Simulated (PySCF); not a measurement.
# Telling isomers of C₅H₁₀F₂OSi apart by NMR

How the numbers were obtained: shieldings: GIAO PBE0/pcSseg-1, geometry from PBE0-D3(BJ)/def2-SVP, in PySCF 2.14 (no solvent, single conformer, rapidly exchanging positions averaged, relativity neglected).

δ = σ(ref) − σ, references computed at the same level: $^{1}$H (σ = 31.27 ppm) and $^{13}$C (σ = 184.41 ppm) vs TMS. Splittings of carbon signals by F and P are missing where no couplings were computed. Where no couplings were computed, multiplicities follow the n + 1 count of equivalent neighbours, and m marks all less simple cases (inequivalent or close neighbours, rings, F or P nearby). Shifts are as computed. Against solution values, carbons near 30 ppm lie about +2 ppm off and those near 130 ppm about +5 ppm. Of 1309 compounds with measured shifts, 239 miss one by over three times the rms of a fit or turn the order of signals round; such compounds aren't used in these exercises.

(1) Tabulate the signals of `FC(F)[C@@H]1COCC[SiH2]1`, `FC(F)[C@H]1C[SiH2]CCO1` and their relative energies.

(2) What is the quickest way to tell FC(F)[C@@H]1COCC[SiH2]1 from FC(F)[C@H]1C[SiH2]CCO1?

Answers

(1) 
| SMILES | carbon types | δC | δH | E rel. (kcal/mol) |
| --- | --- | --- | --- | --- |
| FC(F)[C@@H]1COCC[SiH2]1 | 2×CH 3×CH2 | 119.7, 68.9, 66.4, 30.4, 9.4 | 5.79 (m, 1H), 4.56 (m, 1H), 4.24 (m, 1H), 4.18 (m, 1H), 4.15 (m, 1H), 3.36 (m, 1H), 3.18 (m, 1H), 1.30 (m, 1H), 0.98 (m, 1H), 0.53 (m, 1H) | 2.9 |
| FC(F)[C@H]1C[SiH2]CCO1 | 2×CH 3×CH2 | 117.9, 78.5, 69.7, 9.4, 3.5 | 5.73 (m, 1H), 4.34 (m, 1H), 4.29 (m, 1H), 4.23 (m, 1H), 3.32 (m, 1H), 3.09 (m, 1H), 1.13 (m, 1H), 1.08 (m, 1H), 0.67 (m, 1H), 0.46 (m, 1H) | 0.0 |

Energies are electronic energies at PBE0/pcSseg-1 on these geometries, without zero-point or thermal terms, each for the one conformer computed, which needn't be the lowest.

(2) Both give the same number of carbon signals, with the same numbers of each carbon type, so the positions decide. The first has an sp3 CH bonded to Si at 30.4 ppm, the second an sp3 CH bonded to O at 78.5 ppm. Their most deshielded carbons lie at 119.7 and 117.9 ppm.

Timing: of two timed runs behind this (PBE0/pcSseg-1 NMR shielding; inputs of 19 atoms), the shorter needed 85 s of wall time and the longer 95 s, on one thread of Arm Neoverse N1 or Intel Xeon at 2.5 GHz. The hosts were shared with other jobs, which can slow a run.
